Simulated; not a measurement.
All-electron atom: Cf XXIV in [Xe] 4f14 5d6 6p1 (not the ground configuration). Calculated with a radial shooting solver on a logarithmic mesh with Libxc functionals: Dirac Kohn-Sham, PBE, spin-unpolarised, spherical densities, point nucleus; open shells fill j = l - 1/2 first.

Spin-orbit splittings of the eigenvalues, e(l+1/2) - e(l-1/2), with zeta = 2 splitting/(2l+1) and mean radii in bohr:

shell  occ.  splitting (eV)  zeta (eV)  <r> j=l-1/2  <r> j=l+1/2
2p        6            5273       3516      0.04099      0.05209
3p        6            1237      824.5       0.1249       0.1447
3d       10           240.9      96.36       0.1243       0.1300
4p        6           335.3      223.5       0.2848       0.3225
4d       10           60.40      24.16       0.3162       0.3270
4f       14           16.75      4.786       0.3092       0.3143
5p        6           95.00      63.33       0.5853       0.6496
5d        6           16.15      6.460       0.6846       0.7023
6p        1           35.85      23.90        1.049        1.138

The calculation behind this took 0.2 s (wall time) on one thread (processor not recorded).
